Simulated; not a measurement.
Results of a calculation; reference values are marked as such.
The mean radii <r> (bohr) of the occupied orbitals of an atom or ion are listed with their occupations. Level of theory: Dirac Kohn-Sham, LDA (Slater exchange, Perdew-Wang correlation), spin-unpolarised, spherical densities, finite nucleus; Fermi nuclear charge, rms radius of each element as measured or else 0.836 A^(1/3) + 0.57 fm (a radial shooting solver on a logarithmic mesh with Libxc functionals).

| orbital | occ. | <r> |
|---|---|---|
| 1s1/2 | 2 | 0.008997 |
| 2s1/2 | 2 | 0.03682 |
| 2p1/2 | 2 | 0.02802 |
| 2p3/2 | 4 | 0.04238 |
| 3s1/2 | 2 | 0.09845 |
| 3p1/2 | 2 | 0.09032 |
| 3p3/2 | 4 | 0.1159 |
| 3d3/2 | 4 | 0.09852 |
| 3d5/2 | 6 | 0.1053 |
| 4s1/2 | 2 | 0.2114 |
| 4p1/2 | 2 | 0.2061 |
| 4p3/2 | 4 | 0.2523 |
| 4d3/2 | 4 | 0.2431 |
| 4d5/2 | 6 | 0.2550 |
| 4f5/2 | 6 | 0.2337 |
| 4f7/2 | 8 | 0.2392 |
| 5s1/2 | 2 | 0.4148 |
| 5p1/2 | 2 | 0.4188 |
| 5p3/2 | 4 | 0.5072 |
| 5d3/2 | 4 | 0.5307 |
| 5d5/2 | 6 | 0.5558 |
| 6s1/2 | 2 | 0.8249 |
| 6p1/2 | 2 | 0.8668 |
| 5f5/2 | 6 | 0.6201 |
| 5f7/2 | 8 | 0.6346 |
| 6p3/2 | 4 | 1.081 |
| 6d3/2 | 4 | 1.309 |
| 6d5/2 | 6 | 1.398 |
| 7s1/2 | 2 | 1.891 |
| 7p1/2 | 2 | 2.217 |
| 7p3/2 | 3 | 3.172 |

Name the element and its charge. Open shells, if any, fill j = l - 1/2 first.

Answer. Z = 117, tennessine, charge 0: Ts in [Rn] 5f14 6d10 7s2 7p5. The 1s radius gives Z: for a bare nucleus <r> = (2 gamma + 1)/(2Z) with gamma = sqrt(1 - (Z/c)^2), 0.008723 bohr for Z = 117, and screening makes it slightly larger (0.008997 here). The occupations add up to 117, and the charge is Z minus that.

The run behind this took 0.22 s of wall time on one thread of Intel Xeon Platinum 8375C. The host was shared with other jobs.
